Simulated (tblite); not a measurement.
C7H12F (doublet state).
Atom-mapped SMILES: `[CH3:1][C:2]1[CH2:3][CH2:4][C@@H:5]([CH2:6][F:7])[CH2:8]1` (hydrogens: H9, H10, H11 on C1; H12, H13 on C3; H14, H15 on C4; H16 on C5; H17, H18 on C6; H19, H20 on C8)

Computed geometry: GFN2-xTB, gas phase. This method treats the open shell by occupation alone, without spin polarisation.

Question: Give the optimised bond lengths and angles.

Answer: 
```
                 bond  length (bohr)
                C1–C2          2.794
                C2–C3          2.810
                C3–C4          2.898
                C4–C5          2.899
                C5–C6          2.882
                C6–F7          2.601
                C5–C8          2.903
                C2–C8          2.809
C1–H9, C1–H10, C1–H11          2.065
               C3–H12          2.070
               C3–H13          2.079
               C4–H14          2.060
               C4–H15          2.059
               C5–H16          2.065
               C6–H17          2.068
               C6–H18          2.070
               C8–H19          2.078
               C8–H20          2.068
```

Bonds in one row agree within 0.02 bohr and their mean is given. A selection of angles:
```
     angle  degrees
  C2–C1–H9    111.4
 H9–C1–H10    106.3
 H9–C1–H11    108.4
  C1–C2–C3    125.0
  C1–C2–C8    123.7
  C3–C2–C8    111.3
  C2–C3–C4    104.2
 C2–C3–H12    112.4
 C2–C3–H13    111.4
 C4–C3–H12    112.0
 C4–C3–H13    110.7
H12–C3–H13    106.2
  C3–C4–C5    104.9
 C3–C4–H14    109.6
 C3–C4–H15    112.7
 C5–C4–H14    109.1
 C5–C4–H15    112.2
H14–C4–H15    108.2
  C4–C5–C6    110.7
  C4–C5–C8    103.9
 C4–C5–H16    111.8
  C6–C5–C8    110.8
 C6–C5–H16    107.9
 C8–C5–H16    111.8
  C5–C6–F7    110.5
 C5–C6–H17    111.6
 C5–C6–H18    111.5
 F7–C6–H17    106.6
 F7–C6–H18    106.4
H17–C6–H18    110.1
 C5–C8–H19    110.2
 C5–C8–H20    111.9
  C2–C8–C5    104.5
 C2–C8–H19    111.3
 C2–C8–H20    112.8
H19–C8–H20    106.4
```

Torsions: C1–C2–C3–C4 -170° (antiperiplanar); C2–C3–C4–C5 -27° (synperiplanar); C3–C4–C5–C6 -85° (synclinal); C4–C5–C6–F7 -178° (antiperiplanar); C4–C5–C8–C2 -28° (synperiplanar); C1–C2–C8–C5 -169° (antiperiplanar).

C2 (carbon bonded to 3 C) is planar (angles 125.0°, 123.7° and 111.3°, sum 360.0°, 0.01 Å off the plane of its three neighbours). Of the pairs four or more bonds apart, F7···H20 is among the closest relative to their van der Waals radii: 2.57 Å, 96 % of the sum of Bondi's values. The 5-membered ring C2–C3–C4–C5–C8 has internal angles of 103.9° to 111.3° (sum 529°, against 540° for a flat polygon); it is puckered, 0.15 Å rms from its mean plane, widest ring torsion 34°. The 7 C–C bonds span 1.478 Å (C1–C2, drawn single) to 1.536 Å (C5–C8, drawn single), a spread of 0.058 Å.

Point group: C1 (no symmetry element, even within 0.4 Å). GFN2-xTB frequencies show an imaginary mode (44i cm⁻¹), so the point is no minimum at that level.

One conformer stands for the species.

Wall-clock times with 20 atoms in the input: GFN2-xTB harmonic vibrations run, 0.65 s; GFN2-xTB geometry optimisation, 0.71 s. They ran on one thread of Arm Neoverse V1. The times give a sense of scale, and aren't a controlled comparison. The hosts were shared with other jobs.
